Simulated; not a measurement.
Problem. Calculated with a radial shooting solver on a logarithmic mesh with Libxc functionals: scalar-relativistic Kohn-Sham, exchange-only LDA, spin-polarised, spherical densities, finite nucleus; open shells are filled with parallel spins first (spin-orbit coupling, left out, can overturn this in heavy ions); Fermi nuclear charge, rms radius of each element as measured or else 0.836 A^(1/3) + 0.57 fm. Response by self-consistent Sternheimer equations with the Hartree and adiabatic exchange-only LDA kernel, the relativistic mass of each level held fixed and spin-orbit coupling left out. For heavy and open-shell atoms this level of theory can miss by tens of per cent. Rank Ho+, Rn, W, Cf, Mo, Hg, Si, Lu (NIST ground configurations) by static dipole polarisability, largest first.

Solution. Lu 229.6, Cf 132.2, W 76.83, Mo 76.18, Ho+ 65.78, Si 47.41, Rn 38.18, Hg 36.20 bohr^3.

Cost: 8 timed runs behind this took 0.42 to 5.8 s of wall time each (median 1.7 s), on one thread (processor not recorded).
